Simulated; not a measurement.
`C[N](C)[Zn][O][SiH3]` + H–F → `[F][Zn][O][SiH3]` + `CNC` at 400 K and 1 bar (ligand exchange at a Zn–N bond).

Computed with an electronic-structure code on PBE0-D4/def2-TZVP structures; ΔE is electronic, products minus reactants. CBS: MP2 limit from def2 TZ/QZ plus the TZ coupled-cluster correction, frozen cores. This one scheme is used for every species. Scalar relativity is left out up to krypton. Each species was taken in one conformer, which may not be the lowest.

```tsv
species	CCSD(T)/CBS energy (Eh)	H − E (kJ/mol)	S (J/(mol·K))
`C[N](C)[Zn][O][SiH3]`	-2278.90366	335.4	496.1
H–F	-100.39570	36.5	182.2
`[F][Zn][O][SiH3]`	-2244.31866	110.6	377.2
`CNC`	-135.00321	264.6	293.2
```

H − E and S are ideal-gas, rigid-rotor, harmonic terms from PBE0-D4/def2-TZVP, for one conformer and one mirror image of each species. 1 Eh = 2625.50 kJ/mol, R = 8.31446 J/(mol·K).

Problem. By hand: ΔE, ΔH, ΔS and ΔG.

Solution. ΔE = (-2244.31866) + (-135.00321) − (-2278.90366) − (-100.39570) = -0.02251 Eh = -59.1 kJ/mol. Δ(H − E) = 110.6 + 264.6 − 335.4 − 36.5 = 3.3, so ΔH = -55.8 kJ/mol. ΔS = 377.2 + 293.2 − 496.1 − 182.2 = -7.9 J/(mol·K). ΔG = -55.8 − 400 × (-7.9)/1000 = -52.6 kJ/mol.

Problem. By hand: the equilibrium constant, and the temperature at which ΔG would vanish if ΔH and ΔS stayed fixed.

Solution. log₁₀ K = −ΔG/(RT ln 10) = 6.9. ΔG = 0 at ΔH/ΔS = 7063 K, far beyond where these terms or the molecules hold.

The number of gas molecules stays the same, so ΔS is small and ΔH decides. A doubt of 5 kJ/mol in ΔE shifts log₁₀ K by 0.7 here. Other conformers and mirror images would add mixing entropy, several J/(mol·K) or more a flexible species. Modes under 60 cm⁻¹, often nearly free rotors, make the harmonic entropy too high. These are equilibria of isolated gas molecules and say nothing of rates. Largest T1 diagnostic: 0.017 (customary marks: 0.02 for closed shells, 0.045 for open ones).

Wall-clock times of runs on species here (2 to 15 atoms): PBE0-D4/def2-TZVP relaxation (4 runs), 0.76 s to 1.7 min each on 2 to 4 threads, plus one NVIDIA H100 GPU for one of the runs; PBE0-D4/def2-TZVP vibrational analysis (4 runs), 1.2 s to 2.9 min each on 2 to 4 threads, plus one NVIDIA H100 GPU for one of the runs. The processor was AMD EPYC 7R13 (where recorded). Some hosts and some GPUs were shared, and the program was a development build.
